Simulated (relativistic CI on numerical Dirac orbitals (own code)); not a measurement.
**Electric-dipole lines of Ts115+**

Method of calculation: Dirac-Coulomb-Breit CI, KLI orbitals optimised for each configuration, model QED (radiative potential, 1s self-energy scaled to tabulated hydrogen-like ionisation energies up to Z = 110 and extrapolated), unscaled Slater integrals (own radial code, finite nucleus).

CI space: 1s2, 1s.2s, 1s.2p, 1s.3s, 1s.3p, 1s.3d, 1s.4s, 1s.4p, 1s.4d, 1s.4f, 1s.5s, 1s.5p, 1s.5d, 1s.5f, 1s.5g, 1s.6s, 1s.6p, 1s.6d, 2s2. Levels of other configurations are missing.

| λ vac (Å) | Lower | Upper | A (s⁻¹) | log gf | S velocity/length |
| --- | --- | --- | --- | --- | --- |
| 0.0654 | 1s2 1S_0 [1] | 1s.2p 1P°_1 [7] | 1.14e+17 | -0.66 | 1.00 |
| 0.2946 | 1s.2p 3P°_1 [2] | 1s.3d 3D_2 [12] | 1.27e+16 | -0.08 | 1.00 |
| 0.2970 | 1s.2p 3P°_0 [4] | 1s.3d 3D_1 [14] | 8.45e+15 | -0.47 | 1.00 |
| 0.3331 | 1s.2s 3S_1 [3] | 1s.3p 3P°_1 [8] | 5.54e+15 | -0.56 | 1.00 |
| 0.3418 | 1s.2p 3P°_2 [6] | 1s.4d 3D_3 [27] | 3.74e+15 | -0.34 | 1.00 |
| 0.4547 | 1s.2p 3P°_2 [6] | 1s.3d 3D_3 [16] | 1.13e+16 | 0.39 | 1.00 |
| 0.4559 | 1s.2p 1P°_1 [7] | 1s.3d 1D_2 [17] | 1.02e+16 | 0.20 | 1.00 |
| 0.5709 | 1s.2p 3P°_2 [6] | 1s.3s 3S_1 [9] | 2.62e+15 | -0.42 | 1.01 |
| 0.7960 | 1s.2s 3S_1 [3] | 1s.2p 3P°_2 [6] | 1.74e+15 | -0.08 | 1.00 |
| 0.8222 | 1s.2s 1S_0 [5] | 1s.2p 1P°_1 [7] | 1.06e+15 | -0.49 | 1.02 |
| 0.8750 | 1s.3d 3D_2 [12] | 1s.5f 3F°_3 [40] | 8.92e+14 | -0.14 | 1.00 |
| 0.9298 | 1s.3d 3D_3 [16] | 1s.5f 3F°_4 [45] | 8.26e+14 | -0.02 | 1.00 |
| 0.9303 | 1s.3d 1D_2 [17] | 1s.5f 1F°_3 [47] | 7.86e+14 | -0.15 | 1.00 |
| 1.2475 | 1s.3d 3D_2 [12] | 1s.4f 3F°_3 [26] | 2.54e+15 | 0.62 | 1.00 |
| 1.2476 | 1s.3p 3P°_2 [13] | 1s.4d 3D_3 [27] | 1.23e+15 | 0.30 | 1.00 |
| 1.2493 | 1s.3d 3D_1 [14] | 1s.4f 3F°_2 [28] | 2.28e+15 | 0.43 | 1.00 |
| 1.2504 | 1s.3p 1P°_1 [15] | 1s.4d 1D_2 [29] | 1.11e+15 | 0.11 | 1.00 |
| 1.3489 | 1s.3d 3D_3 [16] | 1s.4f 3F°_4 [30] | 2.47e+15 | 0.78 | 1.00 |
| 1.3499 | 1s.3d 1D_2 [17] | 1s.4f 1F°_3 [31] | 2.35e+15 | 0.65 | 1.00 |
| 1.6222 | 1s.3p 3P°_2 [13] | 1s.4s 3S_1 [19] | 6.96e+14 | -0.08 | 1.01 |
| 2.6454 | 1s.3p 3P°_1 [8] | 1s.3d 3D_2 [12] | 2.19e+14 | 0.06 | 1.00 |
| 2.6786 | 1s.4p 3P°_2 [22] | 1s.5d 3D_3 [41] | 2.46e+14 | 0.27 | 1.00 |
| 2.6788 | 1s.4d 3D_2 [23] | 1s.5f 3F°_3 [40] | 4.45e+14 | 0.53 | 1.00 |
| 2.6821 | 1s.4d 3D_1 [24] | 1s.5f 3F°_2 [42] | 4.01e+14 | 0.33 | 1.00 |
| 2.6822 | 1s.3s 3S_1 [9] | 1s.3p 3P°_2 [13] | 2.86e+14 | 0.19 | 1.01 |
| 2.6840 | 1s.4p 1P°_1 [25] | 1s.5d 1D_2 [43] | 2.22e+14 | 0.08 | 1.00 |
| 2.7544 | 1s.3s 1S_0 [11] | 1s.3p 1P°_1 [15] | 1.77e+14 | -0.22 | 1.02 |
| 2.8667 | 1s.4f 3F°_3 [26] | 1s.5g 3G_4 [44] | 7.71e+14 | 0.93 | 1.00 |
| 2.8671 | 1s.4d 3D_3 [27] | 1s.5f 3F°_4 [45] | 4.67e+14 | 0.71 | 1.00 |
| 2.8680 | 1s.4f 3F°_2 [28] | 1s.5g 3G_3 [46] | 7.34e+14 | 0.80 | 1.00 |
| 2.8691 | 1s.4d 1D_2 [29] | 1s.5f 1F°_3 [47] | 4.45e+14 | 0.58 | 1.00 |
| 2.9538 | 1s.4f 3F°_4 [30] | 1s.5g 3G_5 [48] | 7.67e+14 | 1.04 | 1.00 |
| 2.9547 | 1s.4f 1F°_3 [31] | 1s.5g 1G_4 [49] | 7.46e+14 | 0.94 | 1.00 |
| 3.5655 | 1s.4p 3P°_2 [22] | 1s.5s 3S_1 [33] | 2.23e+14 | 0.11 | 1.00 |
| 4.9378 | 1s.5p 3P°_2 [36] | 1s.6d 3D_3 [58] | 7.08e+13 | 0.26 | 1.00 |
| 6.4419 | 1s.4p 3P°_1 [18] | 1s.4d 3D_2 [23] | 6.45e+13 | 0.30 | 1.01 |
| 6.5302 | 1s.4p 3P°_0 [20] | 1s.4d 3D_1 [24] | 4.14e+13 | -0.10 | 1.01 |
| 6.5355 | 1s.4s 3S_1 [19] | 1s.4p 3P°_2 [22] | 6.84e+13 | 0.34 | 1.01 |
| 6.6812 | 1s.5p 3P°_2 [36] | 1s.6s 3S_1 [51] | 8.66e+13 | 0.24 | 1.00 |
| 6.6972 | 1s.4s 1S_0 [21] | 1s.4p 1P°_1 [25] | 4.27e+13 | -0.06 | 1.02 |
| 12.900 | 1s.5p 3P°_1 [32] | 1s.5d 3D_2 [37] | 2.20e+13 | 0.44 | 1.01 |
| 13.089 | 1s.5s 3S_1 [33] | 1s.5p 3P°_2 [36] | 2.19e+13 | 0.45 | 1.01 |
| 22.744 | 1s.6p 3P°_1 [50] | 1s.6d 3D_2 [55] | 8.80e+12 | 0.53 | 1.02 |
| 23.077 | 1s.6s 3S_1 [51] | 1s.6p 3P°_2 [54] | 8.55e+12 | 0.53 | 1.01 |
| 31.150 | 1s.4p 3P°_2 [22] | 1s.4d 3D_3 [27] | 7.99e+11 | -0.09 | 0.97 |

Terms are leading LS components. Brackets give the number of a level in order of energy, since labels repeat. The list gives strong lines, with weight on those to low levels, among the lowest 59 of 60 levels, so that lines to higher ones, which can be the strongest, are missing. Levels whose partners in the same complex of configurations lie outside the list can be far off, and so can their lines. Rates are taken at the computed energies, electric ones in the length gauge. A velocity-to-length ratio far from 1 marks an uncertain rate.

At this charge energies of transitions that change n are usually good to better than 1 %, and those within a shell (Δn = 0) to a few per cent.

(1) From the table, what is the radiative lifetime of 1s.4d 3D_3?

Answers

(1) The listed rates from this level add up to about 4.98e+15 s⁻¹, 97 % of its decay; with all channels τ = 1.96e-16 s.

LS names give the leading component of a level, which can be under half, so a name can repeat, a term be missing and a line seem to break the LS rules.

Run time: a run of the calculation behind this took 1.7 s of wall time on one thread (processor not recorded).
